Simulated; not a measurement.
Mulliken charges of CH₃ClGaI, SMILES `[CH3][Ga]([Cl])[I]` from ωB97M-V/def2-TZVPP (PBE0-D4/def2-TZVP geometry).

```
atom   x (Å)   y (Å)   z (Å)  charge (e)
  C1  -0.322   0.920   0.348      -0.451
 Ga2   0.354  -0.786  -0.307       0.501
 Cl3   2.455  -1.167  -0.495      -0.245
  I4  -1.108  -2.676  -0.974      -0.200
  H5  -1.073   1.305  -0.343       0.131
  H6  -0.798   0.767   1.319       0.128
  H7   0.492   1.637   0.451       0.137
```

By hand: the dipole of these point charges (1 e Å = 4.8032 D).

Σ q r = (-0.233, 0.506, 0.191) e Å, of length 0.589 e Å = 2.83 D.

How does the dipole of the full density compare? (Best estimate.)

The calculation gave: (-0.245, 0.417, 0.162) e Å, 2.45 D; the point charges give 1.16 times that, at 5° from its direction.

Point charges leave out the atoms' own dipoles, such as those of lone pairs, and Mulliken's split depends on the basis, so the two needn't agree.

Wall times of runs on this molecule (7 atoms): PBE0-D4/def2-TZVPP single point, 11 s; B97M-V/def2-TZVPP single point, 23 s; PBE0-D4/def2-TZVP relaxation, 43 s; PBE0-D4/def2-TZVP vibrational analysis, 4.1 min. They ran on 2 threads (processor not recorded). The program was a development build.
